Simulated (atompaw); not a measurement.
## Pseudopotential generation for californium (Cf): PAW (atompaw), LDA (PW92), scalar-relativistic.

```
Element                 : californium
Generator               : atompaw 4.2.0.5
Type                    : PAW
Functional              : LDA (PW92)
Relativity              : scalar-relativistic
Frozen core             : [Xe] 4f14 5d10 6s2
Valence charge          : 18
Reference configuration : 5f10 6p6 6d0 7s1.5 7p0 (charge +0.5)
Partial waves           : 7s (bound): rc 3.00 bohr; 7s channel at 3.8 Ry: rc 3.00 bohr; 6p (bound): rc 2.45 bohr; 7p (bound, empty): rc 3.00 bohr; 6d (bound, empty): rc 3.00 bohr; 6d channel at 0.2 Ry: rc 3.00 bohr; 5f (bound): rc 1.00 bohr; 5f channel at -0.1 Ry: rc 1.00 bohr
Local potential         : troulliermartins scheme with l = 4 at 0 Ry, radius 1.95 bohr
Core correction         : smooth core density matched at 2.35 bohr
Augmentation charge     : sinc compensation charge, radius 2.80 bohr; PAW radius 3.00 bohr; waves and projectors: custom rrkj vanderbiltortho
```

All-electron outer shells of the reference configuration (LDA (PW92), scalar-relativistic, ld1.x):

```json
{"shell": "5d", "level (eV)": "-129.66", "outermost node (bohr)": "0.39", "outermost maximum (bohr)": "0.71"}
{"shell": "6s", "level (eV)": "-59.80", "outermost node (bohr)": "0.69", "outermost maximum (bohr)": "1.18"}
{"shell": "6p", "level (eV)": "-27.57", "outermost node (bohr)": "0.79", "outermost maximum (bohr)": "1.44"}
{"shell": "5f", "level (eV)": "-7.43", "outermost node (bohr)": "0.38", "outermost maximum (bohr)": "0.87"}
{"shell": "7s", "level (eV)": "-6.83", "outermost node (bohr)": "1.56", "outermost maximum (bohr)": "3.17"}
{"shell": "6d", "level (eV)": "-3.70", "outermost node (bohr)": "0.95", "outermost maximum (bohr)": "2.35"}
{"shell": "7p", "level (eV)": "-2.99", "outermost node (bohr)": "2.03", "outermost maximum (bohr)": "4.61"}
```

Task: Is a potential produced?

Result: No. atompaw 4.2.0.5 stopped with "atompaw: The overlap operator has at least one negative eigenvalue!": the overlap operator built from these waves and projectors is not positive definite.

Run time: the atompaw run behind this lasted 9.8 s of wall time on one thread (processor not recorded).
